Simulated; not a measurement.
Reactions of `[Cl][Sn]([Cl])([Cl])[Br]`.

Calculated with an electronic-structure code (gas phase, PBE0-D4/def2-TZVP geometries, no zero-point term in ΔE). CCSD(T)/CBS adds triple-zeta CCSD(T) − MP2 to the extrapolated MP2 energy (def2 sets, frozen cores). This one scheme is used for every species, atoms too. Open shells (•) are unrestricted, without spin–orbit coupling. Spin–orbit coupling would lower the free atoms: a little for Cl; clearly for Br; strongly for Sn. Elements past krypton have def2 core potentials. Bonds to Br, Ge, I, Sn are less sure, by a few kJ/mol each and by 10 to 20 or more in all where they break to atoms, as the def2 sets lack core-valence functions. Scalar relativity is left out up to krypton. One conformer a species, not always the lowest.

Problem. Order these by ΔE at CCSD(T)/CBS, lowest first. (Best estimate.)
A. `[Cl][Sn]([Cl])([Cl])[Br]` + `CC(F)[SiH3]` → `[Cl][SnH]([Cl])[Br]` + `FC([SiH3])CCl`
B. `[Cl][Sn]([Cl])([Cl])[Br]` + H₂O → `[OH][Sn]([Cl])([Cl])[Br]` + HCl
C. `[Cl][Sn]([Cl])([Cl])[Br]` + HI → `[Cl][Sn]([Cl])([Cl])[I]` + HBr
D. `[Cl][Sn]([Cl])([Cl])[Br]` → Br• + 3 Cl• + Sn•
E. `[Cl][Sn]([Cl])([Cl])[Br]` + `[CH3][Ge]([OH])([F])[F]` → `[OH][Sn]([Cl])([Cl])[Br]` + `[CH3][Ge]([F])([F])[Cl]`
F. `[Cl][Sn]([Cl])([Cl])[Br]` + `FC[SiH](F)F` → `[F][Sn]([Cl])([Cl])[Br]` + `FC[SiH](F)Cl`
G. `[Cl][Sn]([Cl])([Cl])[Br]` + HCl → `[Cl][Sn]([Cl])([Cl])[Cl]` + HBr
H. `[Cl][Sn]([Cl])([Cl])[Br]` → Br• + `[Cl][Sn]([Cl])[Cl]`•

Solution. C (-0.14 eV), G (+0.18 eV), E (+0.35 eV), B (+0.63 eV), F (+0.86 eV), A (+1.51 eV), H (+3.46 eV), D (+13.55 eV).

Largest T1 diagnostic: 0.015, for `[Cl][Sn]([Cl])[Cl]`•.

Wall-clock times of runs on species here (2 to 11 atoms): PBE0-D4/def2-TZVP relaxation (17 runs), 0.65 to 44 s each on 2 to 4 threads, plus one NVIDIA H100 GPU for one of the runs; PBE0-D4/def2-TZVP vibrational analysis (14 runs), 0.8 s to 3.2 min each on 2 to 4 threads, plus one NVIDIA H100 GPU for one of the runs. They ran on various AMD EPYC, Arm Neoverse and Intel Xeon processors (where recorded). Some hosts and some GPUs were shared, so the times are rough. The program was a development build.
